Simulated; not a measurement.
Reactions of C₂H₇NSn, SMILES `C[C](=N)[SnH3]`.

Calculated with an electronic-structure code (gas phase, PBE0-D4/def2-TZVP geometries, no zero-point term in ΔE). CCSD(T)/CBS adds triple-zeta CCSD(T) − MP2 to the extrapolated MP2 energy (def2 sets, frozen cores). This one scheme is used for every species. DFT in def2-TZVPP. Elements past krypton have def2 core potentials. For Sn outer-core shells are correlated without core-valence functions, which leaves a few kJ/mol of doubt a bond. One conformer a species, not always the lowest.

| reaction | CCSD(T)/CBS(def2) (kJ/mol) |
| --- | --- |
| `C[C](=N)[SnH3]` + `[OH][Al]([SiH3])[Cl]` → `[OH][Al]([SiH3])[SnH3]` + `CC(=N)Cl` | 129 |
| `C[C](=N)[SnH3]` + `CSS[SiH3]` → `CS[S][SnH3]` + `CC(=N)[SiH3]` | -16 |
| `C[C](=N)[SnH3]` + `N[SiH](O)F` → `CO[SiH](N)F` + `N=[CH][SnH3]` | ? |
| `C[C](=N)[SnH3]` + `[SiH3]OBCl` → `[SiH3][O][SnH3]` + `CC(=N)BCl` | 79 |
| `C[C](=N)[SnH3]` + `CCO` → `CC[O][SnH3]` + `CC=N` | -40 |
| `C[C](=N)[SnH3]` + `CC1=NC1` → `CC1=N[CH]1[SnH3]` + `CC=N` | ? |
| `C[C](=N)[SnH3]` + `C=COC` → `C[O][SnH3]` + `C=CC(C)=N` | ? |
| `C[C](=N)[SnH3]` + `O[SiH2]O` → `CC(=N)O[SiH2]O` + `[SnH4]` | -19 |
| `C[C](=N)[SnH3]` + `N=CS` → `N=C[S][SnH3]` + `CC=N` | -81 |
| `C[C](=N)[SnH3]` + `CC=O` → `C[C](=O)[SnH3]` + `CC=N` | 4 |

Task: Fill in the missing values. (Best estimate.)

Result: The calculation gave: `C[C](=N)[SnH3]` + `N[SiH](O)F` → `CO[SiH](N)F` + `N=[CH][SnH3]`: +87.7 kJ/mol; `C[C](=N)[SnH3]` + `CC1=NC1` → `CC1=N[CH]1[SnH3]` + `CC=N`: +1.7 kJ/mol; `C[C](=N)[SnH3]` + `C=COC` → `C[O][SnH3]` + `C=CC(C)=N`: -69.5 kJ/mol.

Largest T1 diagnostic: 0.015, for `C[C](=O)[SnH3]`.

Wall times of runs on species here (5 to 13 atoms): PBE0-D4/def2-TZVPP single point (28 runs), 0.6 to 4.7 s each on 2 to 4 threads, plus one NVIDIA H100 GPU for one of the runs; PBE0-D4/def2-TZVP vibrational analysis (21 runs), 21 s to 3.3 min each on 2 to 4 threads. They ran on various AMD EPYC, Arm Neoverse and Intel Xeon processors (where recorded). Some hosts and some GPUs were shared, and the program was a development build.
